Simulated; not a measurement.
Results of a calculation; reference values are marked as such.
Ionisation of Hs, [Rn] 5f14 6d6 7s2, to Hs+, [Rn] 5f14 6d5 7s2, under several functionals. Dirac Kohn-Sham, spin-unpolarised, spherical densities, point nucleus; open shells fill j = l - 1/2 first; a radial shooting solver on a logarithmic mesh with Libxc functionals. Known Delta-SCF values: BP86 8.499 eV; PBEsol 8.404 eV. What does exchange-only PBE give, and what is its highest occupied eigenvalue?

Answer. 7.406 eV by Delta-SCF; the 6d5/2 eigenvalue is -3.265 eV. NIST: 7.6 eV (semi-empirical).

Beside tabulated values, note that spin-unpolarised runs miss the spin-polarisation part of the exchange energy of open shells.

Run times: 14 timed runs behind this needed 0.22 to 0.24 s of wall time each (median 0.23 s), on one thread (processor not recorded).
